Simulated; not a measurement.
Reactions of CH5ClO2Si2, SMILES `O=C([SiH3])[SiH](O)Cl`.

Calculated with an electronic-structure code (gas phase, PBE0-D4/def2-TZVP geometries, no zero-point term in ΔE). CCSD(T)/CBS adds triple-zeta CCSD(T) − MP2 to the extrapolated MP2 energy (def2 sets, frozen cores). This one scheme is used for every species, atoms too. Functionals use def2-TZVPP. B3LYP here is the variant with VWN-RPA as its local correlation; programs differ in this. No spin–orbit coupling; open shells (•) take unrestricted orbitals. Spin–orbit coupling would lower the free atoms: a little for C, Cl, O, Si. Each species was taken in one conformer, which may not be the lowest.

| reaction | CCSD/CBS(def2) (kcal/mol) | PBE0-D4 (kcal/mol) | B3LYP-D4 (kcal/mol) | ωB97X-V (kcal/mol) |
| --- | --- | --- | --- | --- |
| `O=C([SiH3])[SiH](O)Cl` → `O=C[SiH](O)Cl` + `[SiH2]` | 50.8 | 55.6 | 52.5 | 54.8 |
| `O=C([SiH3])[SiH](O)Cl` + `OBN[SiH2]O` → `O[SiH2]N[SiH](O)Cl` + `O=C([SiH3])BO` | 3.1 | 4.9 | 4.8 | 3.3 |
| `O=C([SiH3])[SiH](O)Cl` → C• + Cl• + 5 H• + 2 O• + 2 Si• | 930.0 | 938.3 | 940.8 | 950.3 |
| `O=C([SiH3])[SiH](O)Cl` + `CO[SiH](C)O` → `CO[Si@@H](O)[Si@@H](O)Cl` + `CC(=O)[SiH3]` | 6.6 | 4.5 | 5.7 | 5.6 |
| `O=C([SiH3])[SiH](O)Cl` + `CC(F)F` → `C[SiH](O)Cl` + `O=C([SiH3])C(F)F` | -4.8 | -4.2 | -3.6 | -5.0 |
| `O=C([SiH3])[SiH](O)Cl` + `C=C(N)[SiH3]` → `C=C(N)[SiH2][SiH3]` + `O=C[SiH](O)Cl` | -4.6 | -6.2 | -3.6 | -4.7 |
| `O=C([SiH3])[SiH](O)Cl` → `O=C[SiH](Cl)O[SiH3]` | -29.9 | -25.8 | -28.2 | -28.4 |
| `O=C([SiH3])[SiH](O)Cl` + `OBF` → `FBO[SiH3]` + `O=C[SiH](O)Cl` | -25.3 | -21.3 | -23.1 | -23.9 |
| `O=C([SiH3])[SiH](O)Cl` + `O[Si](O)(O)O[SiH2]F` → `O[SiH](Cl)[Si](O)(O)O` + `O=C([SiH3])O[SiH2]F` | 29.4 | 23.0 | 26.2 | 24.5 |

Task: Give the CCSD(T)/CBS values in the same order. (Best estimate.)

Result: the program gave: 52.5, 3.3, 947.3, 6.9, -4.4, -4.5, -28.6, -24.1, 28.3 kcal/mol.

Largest T1 diagnostic: 0.016, for `O=C([SiH3])BO`.

Wall-clock times of runs on species here (3 to 14 atoms): PBE0-D4/def2-TZVPP single point (20 runs), 0.25 to 20 s each on 2 to 4 threads, plus one NVIDIA H100 GPU for 5 of the runs; PBE0-D4/def2-TZVP vibrational analysis (12 runs), 0.9 s to 3.9 min each on 2 to 4 threads. They ran on various AMD EPYC, Arm Neoverse and Intel Xeon processors (where recorded). Some hosts and some GPUs were shared with other jobs. The program was a development build.
